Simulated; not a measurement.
All-electron atom: Sc in [Ar] 3d1 4s2.

Calculated with a radial shooting solver on a logarithmic mesh with Libxc functionals: Dirac Kohn-Sham, PBEsol, spin-unpolarised, spherical densities, finite nucleus; open shells are shared between the two j in proportion to 2j + 1; Fermi nuclear charge, rms radius 3.5459 fm.

Energy parts (hartree):
part                       energy
total                  -763.15032
kinetic                 769.74615
electron-nucleus      -1814.84818
Hartree                 319.90660
exchange-correlation    -37.95488

Orbitals (lengths in bohr, moments of r in powers of bohr; r(max) is where P^2 peaks; r(90%) holds 90 % of the orbital's charge):
| orbital | occ. | eigenvalue (hartree) | r(90%) | r(max) | <r^4> | <r> | small-component weight |
|---|---|---|---|---|---|---|---|
| 1s1/2 | 2 | -161.3627 | 0.131 | 0.04784 | 0.0001330 | 0.07310 | 5.64e-03 |
| 2s1/2 | 2 | -17.40342 | 0.535 | 0.2839 | 0.03463 | 0.3437 | 9.63e-04 |
| 2p1/2 | 2 | -14.36714 | 0.505 | 0.2310 | 0.02790 | 0.3061 | 9.43e-04 |
| 2p3/2 | 4 | -14.19688 | 0.508 | 0.2331 | 0.02872 | 0.3087 | 9.33e-04 |
| 3s1/2 | 2 | -2.01636 | 1.61 | 0.9269 | 2.907 | 1.076 | 1.94e-04 |
| 3p1/2 | 2 | -1.24522 | 1.80 | 0.9641 | 4.532 | 1.164 | 1.64e-04 |
| 3p3/2 | 4 | -1.22644 | 1.81 | 0.9705 | 4.661 | 1.172 | 1.62e-04 |
| 3d3/2 | 0.4 | -0.12001 | 3.38 | 1.098 | 69.25 | 1.863 | 7.70e-05 |
| 3d5/2 | 0.6 | -0.11890 | 3.40 | 1.100 | 70.38 | 1.870 | 7.66e-05 |
| 4s1/2 | 2 | -0.15390 | 5.57 | 3.114 | 412.0 | 3.709 | 1.98e-05 |

The highest occupied level is 3d5/2 at -3.235 eV. For comparison, the ionisation energy in NIST's Atomic Spectra Database is 6.561 eV (measured). In exact Kohn-Sham theory the highest level is minus the ionisation energy, but local and semilocal functionals leave it too shallow, through self-interaction and a potential that decays too fast; potentials with the right tail come closer. Summed over all electrons, <r^2> = 49.79 bohr^2, which gives a Langevin (diamagnetic) susceptibility term of -39.4 x 10^-6 cm^3/mol.

Beside tabulated values, note that spin-unpolarised runs miss the spin-polarisation part of the exchange energy of open shells.

Cost: the run behind this took 0.1 s of wall time on one thread (processor not recorded).
